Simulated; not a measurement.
Reaction (ligand exchange at the Si–O bond): `C[Si](O)(Cl)Cl` + HI → `C[Si](Cl)(Cl)I` + H₂O

Program: an electronic-structure code. Geometries: PBE0-D4/def2-TZVP. ΔE: electronic, gas phase. CCSD(T)/CBS is the MP2 limit (def2-TZVPP, def2-QZVPP) plus CCSD(T) − MP2 in def2-TZVPP, frozen cores. This one scheme is used for every species. DFT in def2-TZVPP. B3LYP here is the variant with VWN-RPA as its local correlation; programs differ in this. Elements past krypton have def2 core potentials. For I outer-core shells are correlated without core-valence functions, which leaves a few kJ/mol of doubt a bond. Each species was taken in one conformer, which may not be the lowest.

**Question.** Is it downhill or uphill in electronic energy at CCSD(T)/CBS, and by how much? (Estimate.)

**Answer.** Computed: Uphill: ΔE = +23.7 kJ/mol.

**Question.** What do these levels give: PBE-D4, B97M-V, r2SCAN0-D4, ωB97X-V, ωB97M-V, PBE, B3LYP, CAM-B3LYP, MP2/def2-SVP, MP2/def2-TZVPP, HF/def2-QZVPP, MP2/def2-QZVPP? (Estimate.)

**Answer.** Computed: PBE-D4 20.5, B97M-V 41.9, r2SCAN0-D4 32.4, ωB97X-V 35.1, ωB97M-V 34.3, PBE 25.9, B3LYP 42.2, CAM-B3LYP 49.1, MP2/def2-SVP 34.9, MP2/def2-TZVPP 23.9, HF/def2-QZVPP 52.3, MP2/def2-QZVPP 16.8 kJ/mol.

Largest T1 diagnostic among the species: 0.010.

Leaving LDA and LC-ωPBE aside and taking each functional with its dispersion term where it has one, the values, not all of them listed here, spread over 23.6 kJ/mol, from revPBE-D4 to CAM-B3LYP-D4. LDA lies +7.0 kJ/mol from PBE without D4. At CCSD(T), def2-SVP lies +16.6 kJ/mol from the extrapolated value and def2-TZVPP +12.6 kJ/mol.

Wall-clock times of runs on species here (2 to 9 atoms): revPBE-D4/def2-TZVPP single point (4 runs), 0.2 to 2.1 s each; PBE0-D4/def2-TZVP vibrational analysis (4 runs), 0.8 s to 2.1 min each. They ran on 2 to 4 threads of Arm Neoverse V1 or Intel Xeon Platinum 8581C (where recorded). Some hosts were shared, so the times are rough. The program was a development build.
